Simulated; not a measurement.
Born–Oppenheimer molecular dynamics of CH₅AlCl₂ (9 atoms, charge 0, multiplicity 1). It starts at the highest image of a converged band, a first-order saddle point between two minima.

Theory: RHF/def2-SVP.

| Quantity | Value |
| --- | --- |
| ensemble | NVE (velocity Verlet) |
| time step | 0.5 fs |
| steps asked | 200 |
| starting velocities drawn for | 300 K |
| seed | 9912 |

Frames 5 fs apart, positions in Å, forces in eV/Å.

Velocities at 15 fs (Å/ps):

```
Al 0.06 -1.90 0.41
Cl 1.09 -0.91 -2.27
C 5.41 0.63 3.42
H -9.05 -19.43 -0.53
H -6.33 12.98 4.19
H -22.63 8.87 21.57
Cl -1.40 0.37 0.76
H -6.16 11.36 24.23
H -11.07 48.60 -48.07
```

```xyz
9
Properties=species:S:1:pos:R:3:forces:R:3 time_fs=15 energy_less_start_eV=-0.159 T=475
Al -0.075 0.379 -0.162 0.93 -0.62 1.72
Cl 0.052 -0.013 2.240 0.12 -0.87 -0.35
C 1.716 0.089 -0.875 -0.99 0.57 0.06
H 1.657 -0.978 -1.059 0.52 -0.43 0.03
H 1.869 0.578 -1.841 0.36 0.06 0.21
H 2.462 0.343 -0.108 -0.04 -0.18 -0.54
Cl -1.887 -0.316 -0.864 -0.58 -0.04 -0.39
H -0.316 1.910 0.643 -0.06 0.52 0.15
H -0.200 1.425 1.369 -0.25 0.98 -0.88
9
Properties=species:S:1:pos:R:3:forces:R:3 time_fs=20 energy_less_start_eV=-0.636 T=1000
Al -0.070 0.364 -0.150 0.71 -1.07 2.45
Cl 0.058 -0.021 2.226 0.00 -0.38 -1.32
C 1.728 0.091 -0.862 -1.71 -0.13 -0.17
H 1.683 -1.007 -1.040 0.56 0.68 0.08
H 1.893 0.634 -1.790 0.48 -0.11 -0.03
H 2.384 0.366 -0.046 0.57 -0.13 -0.14
Cl -1.896 -0.314 -0.862 -0.42 0.17 -0.35
H -0.389 2.165 0.587 0.08 -0.15 0.11
H -0.256 1.679 1.210 -0.28 1.12 -0.62
9
Properties=species:S:1:pos:R:3:forces:R:3 time_fs=25 energy_less_start_eV=-1.099 T=1512
Al -0.059 0.340 -0.117 0.14 -1.33 2.65
Cl 0.064 -0.031 2.204 -0.16 0.30 -1.93
C 1.710 0.099 -0.849 0.36 1.11 0.18
H 1.831 -0.963 -1.018 -0.03 -0.43 -0.26
H 2.018 0.662 -1.735 -0.14 -0.22 -0.03
H 2.406 0.357 -0.039 -0.10 -0.02 -0.16
Cl -1.907 -0.311 -0.862 -0.05 0.36 -0.21
H -0.467 2.493 0.442 -0.44 1.50 -2.52
H -0.355 2.112 1.009 0.41 -1.27 2.29
9
Properties=species:S:1:pos:R:3:forces:R:3 time_fs=30 energy_less_start_eV=-1.197 T=1625
Al -0.048 0.305 -0.061 -0.35 -1.34 1.82
Cl 0.069 -0.040 2.169 -0.21 0.52 -1.63
C 1.700 0.120 -0.835 1.70 -0.71 -0.41
H 1.958 -0.956 -1.039 -0.82 0.72 0.11
H 2.111 0.652 -1.695 -0.63 0.20 -0.23
H 2.425 0.346 -0.051 -0.13 0.23 0.38
Cl -1.919 -0.305 -0.863 0.39 0.47 0.02
H -0.560 2.867 0.134 0.42 -1.18 2.57
H -0.446 2.550 0.916 -0.37 1.08 -2.63
9
Properties=species:S:1:pos:R:3:forces:R:3 time_fs=35 energy_less_start_eV=-1.578 T=2039
Al -0.039 0.257 0.011 -0.39 -1.20 0.03
Cl 0.072 -0.045 2.124 -0.18 0.37 -0.40
C 1.718 0.138 -0.826 0.52 1.06 0.39
H 1.932 -0.885 -1.058 -0.18 -1.06 -0.09
H 2.070 0.685 -1.701 -0.46 0.32 0.00
H 2.409 0.380 -0.003 -0.07 0.05 -0.18
Cl -1.928 -0.296 -0.864 0.73 0.52 0.25
H -0.625 3.152 -0.061 0.06 -0.09 0.58
H -0.556 3.062 0.694 -0.03 0.05 -0.58
9
Properties=species:S:1:pos:R:3:forces:R:3 time_fs=40 energy_less_start_eV=-1.410 T=1859
Al -0.033 0.199 0.082 -0.30 -0.65 -2.66
Cl 0.075 -0.048 2.076 -0.11 0.00 2.00
C 1.745 0.167 -0.812 -1.28 -0.79 -0.10
H 1.852 -0.932 -1.075 0.19 1.26 0.28
H 1.927 0.778 -1.705 0.02 -0.18 0.30
H 2.394 0.430 0.020 0.54 -0.08 -0.25
Cl -1.933 -0.284 -0.864 0.92 0.47 0.42
H -0.692 3.463 -0.229 -0.17 -0.36 -3.32
H -0.658 3.536 0.444 0.18 0.34 3.32
9
Properties=species:S:1:pos:R:3:forces:R:3 time_fs=45 energy_less_start_eV=-1.118 T=1537
Al -0.030 0.136 0.130 -0.18 -0.02 -5.07
Cl 0.076 -0.051 2.043 -0.06 -0.32 4.63
C 1.749 0.191 -0.795 -1.80 1.42 1.20
H 1.822 -0.830 -1.065 0.66 -1.26 -0.63
H 1.782 0.847 -1.659 0.30 -0.05 -0.20
H 2.480 0.460 -0.025 0.10 -0.10 -0.39
Cl -1.931 -0.269 -0.860 0.98 0.36 0.46
H -0.762 3.744 -0.496 0.01 0.95 2.57
H -0.756 4.033 0.293 -0.01 -0.97 -2.57
9
Properties=species:S:1:pos:R:3:forces:R:3 time_fs=50 energy_less_start_eV=-1.242 T=1670
Al -0.028 0.072 0.134 -0.06 0.15 -4.99
Cl 0.078 -0.056 2.039 -0.10 -0.31 5.12
C 1.721 0.228 -0.763 -0.22 -1.37 -0.92
H 1.914 -0.838 -1.143 -0.19 1.42 0.27
H 1.700 0.891 -1.639 0.14 -0.23 0.08
H 2.594 0.473 -0.146 -0.41 0.12 0.12
Cl -1.923 -0.251 -0.854 0.85 0.23 0.33
H -0.830 4.052 -0.634 -0.05 0.76 1.08
H -0.855 4.498 0.012 0.05 -0.77 -1.08
9
Properties=species:S:1:pos:R:3:forces:R:3 time_fs=55 energy_less_start_eV=-1.291 T=1731
Al -0.027 0.009 0.095 0.04 0.19 -2.14
Cl 0.078 -0.063 2.069 -0.22 -0.17 3.03
C 1.687 0.249 -0.745 0.55 0.72 -1.03
H 1.991 -0.659 -1.206 0.00 -1.52 -0.55
H 1.647 0.904 -1.615 -0.21 0.38 -0.08
H 2.615 0.515 -0.232 -0.54 0.34 0.76
Cl -1.909 -0.231 -0.846 0.38 0.06 0.02
H -0.906 4.420 -0.749 0.24 -2.99 -2.83
H -0.946 4.903 -0.292 -0.24 2.98 2.83
9
Properties=species:S:1:pos:R:3:forces:R:3 time_fs=60 energy_less_start_eV=-1.545 T=2008
Al -0.026 -0.052 0.038 0.28 0.23 0.88
Cl 0.077 -0.072 2.119 -0.28 -0.14 0.58
C 1.665 0.271 -0.753 1.22 -0.76 -2.54
H 2.030 -0.651 -1.315 -0.40 0.86 0.86
H 1.556 0.981 -1.592 -0.04 0.04 0.28
H 2.514 0.625 -0.160 -0.40 -0.13 0.32
Cl -1.892 -0.212 -0.837 -0.37 -0.10 -0.37
H -0.975 4.695 -0.942 -0.20 2.03 1.21
H -1.043 5.398 -0.518 0.20 -2.03 -1.22
9
Properties=species:S:1:pos:R:3:forces:R:3 time_fs=65 energy_less_start_eV=-1.500 T=1957
Al -0.022 -0.111 -0.013 0.78 0.39 2.52
Cl 0.074 -0.081 2.174 -0.24 -0.18 -0.98
C 1.663 0.288 -0.802 -0.75 1.55 0.49
H 2.026 -0.563 -1.304 1.09 -1.02 -0.68
H 1.458 1.079 -1.528 0.28 -0.02 -0.23
H 2.322 0.703 -0.022 -0.01 -0.52 -0.45
Cl -1.878 -0.193 -0.831 -1.14 -0.19 -0.66
H -1.051 5.048 -1.061 -0.21 1.91 0.60
H -1.134 5.816 -0.819 0.21 -1.91 -0.60
9
Properties=species:S:1:pos:R:3:forces:R:3 time_fs=70 energy_less_start_eV=-1.188 T=1619
Al -0.011 -0.167 -0.042 0.89 0.40 2.84
Cl 0.070 -0.091 2.223 -0.14 -0.26 -1.84
C 1.651 0.320 -0.853 -0.19 -1.15 -0.32
H 2.187 -0.546 -1.349 -0.36 1.43 0.48
H 1.424 1.166 -1.507 0.45 -0.22 -0.31
H 2.142 0.682 0.046 0.76 0.01 -0.17
Cl -1.872 -0.175 -0.829 -1.41 -0.21 -0.68
H -1.138 5.490 -1.182 0.49 -4.31 -0.43
H -1.213 6.145 -1.118 -0.49 4.31 0.43
```

Of the whole run (100 fs, mean temperature of the second half 1693 K): The conserved energy stayed within 0.61 meV per atom of its start (net change -0.14 meV per atom), so the integration is sound. The kinetic energy rose, since the run started high on the potential surface and went downhill. It ends in pieces (CH3AlCl2 + H2), so much of that is their flight and rotation, not heat. A run of 0.1 ps of so small a system gives no equilibrium averages. The orbitals stay closed-shell, which can raise the energy where a bond breaks towards radicals; this wasn't checked here.

The run took 5 min on 1 thread of Intel(R) Xeon(R) Platinum 8488C (Sapphire Rapids), with other jobs on the host, peak memory 0.19 GiB.
